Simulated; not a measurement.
C₁₀H₁₄Br₂O₄V, that is trans-[VBr2(acac)2]- with one electron fewer, relaxed as a doublet with UKS PBE-D4/def2-SVP, starting from the PBE-D4/def2-SVP geometry of the charge -1 triplet. Force threshold 0.03 eV/Å.

The name describes the triplet; other states may take another shape.

Start:

```xyz
31

V     0.0005   -0.0066   -0.0044
Br    2.0210   -1.4792   -0.3616
Br   -2.0207    1.4663    0.3504
O    -0.3983   -0.0874   -1.9495
C    -0.0719    0.7522   -2.8544
C    -0.5945    0.4384   -4.2429
C     0.7199    1.9059   -2.6457
C     1.2705    2.2646   -1.3927
C     2.1215    3.5141   -1.2737
O     1.1181    1.6073   -0.3091
H    -0.2899    1.1872   -4.9989
H    -0.2311   -0.5637   -4.5515
H    -1.7022    0.3801   -4.2096
H     0.9376    2.5486   -3.5106
H     2.2519    4.0419   -2.2378
H     3.1166    3.2425   -0.8646
H     1.6518    4.2023   -0.5404
O     0.4046    0.0794    1.9378
C     0.0789   -0.7547    2.8480
C     0.6129   -0.4385    4.2315
C    -0.7216   -1.9037    2.6477
C    -1.2769   -2.2658    1.3977
C    -2.1402   -3.5077    1.2894
O    -1.1194   -1.6177    0.3091
H     0.2888   -1.1686    4.9976
H     1.7220   -0.4142    4.1949
H     0.2809    0.5781    4.5274
H    -0.9420   -2.5399    3.5168
H    -2.2646   -4.0330    2.2556
H    -1.6866   -4.2014    0.5512
H    -3.1377   -3.2266    0.8924
```

| step | energy (eV) | largest force component (eV/Å) | SCF passes |
| --- | --- | --- | --- |
| 1 | -184491.4554 | 1.122 | 98 |
| 2 | -184491.6320 | 0.595 | 49 |
| 3 | -184491.7067 | 0.304 | 52 |
| 4 | -184491.7160 | 0.353 | 35 |
| 5 | -184491.7345 | 0.066 | 37 |
| 6 | -184491.7351 | 0.029 | 35 |

Force components are those of the run's own axes.

End:

| atom | x (Å) | y (Å) | z (Å) |
| --- | --- | --- | --- |
| V1 | 0.0022 | -0.0066 | -0.0042 |
| Br2 | 1.9630 | -1.4564 | -0.3368 |
| Br3 | -1.9596 | 1.4430 | 0.3283 |
| O4 | -0.3571 | -0.0355 | -1.8787 |
| C5 | -0.0715 | 0.7626 | -2.8451 |
| C6 | -0.6228 | 0.3866 | -4.1914 |
| C7 | 0.7166 | 1.9172 | -2.6549 |
| C8 | 1.2625 | 2.2589 | -1.3994 |
| C9 | 2.1166 | 3.4804 | -1.2081 |
| O10 | 1.0650 | 1.5422 | -0.3508 |
| H11 | -0.3361 | 1.1055 | -4.9798 |
| H12 | -0.2627 | -0.6263 | -4.4652 |
| H13 | -1.7287 | 0.3278 | -4.1286 |
| H14 | 0.9303 | 2.5603 | -3.5179 |
| H15 | 2.2717 | 4.0379 | -2.1492 |
| H16 | 3.0981 | 3.1818 | -0.7868 |
| H17 | 1.6353 | 4.1446 | -0.4609 |
| O18 | 0.3661 | 0.0289 | 1.8706 |
| C19 | 0.0758 | -0.7627 | 2.8407 |
| C20 | 0.6324 | -0.3854 | 4.1845 |
| C21 | -0.7200 | -1.9134 | 2.6570 |
| C22 | -1.2655 | -2.2603 | 1.4030 |
| C23 | -2.1283 | -3.4765 | 1.2180 |
| O24 | -1.0604 | -1.5519 | 0.3500 |
| H25 | 0.3265 | -1.0884 | 4.9800 |
| H26 | 1.7398 | -0.3558 | 4.1239 |
| H27 | 0.2981 | 0.6393 | 4.4458 |
| H28 | -0.9382 | -2.5501 | 3.5236 |
| H29 | -2.2805 | -4.0324 | 2.1606 |
| H30 | -1.6574 | -4.1441 | 0.4674 |
| H31 | -3.1112 | -3.1714 | 0.8043 |

By distances, no bond broke or formed. The bond that changes most is V1–O4, from 1.99 to 1.91 Å (atoms count from 1).

No frequencies were taken in this run, so the end may be a saddle point.

Run time 50 s (2 threads of AMD EPYC 7R13 on a shared host and a share (18 GiB) of an NVIDIA H100 80GB HBM3).
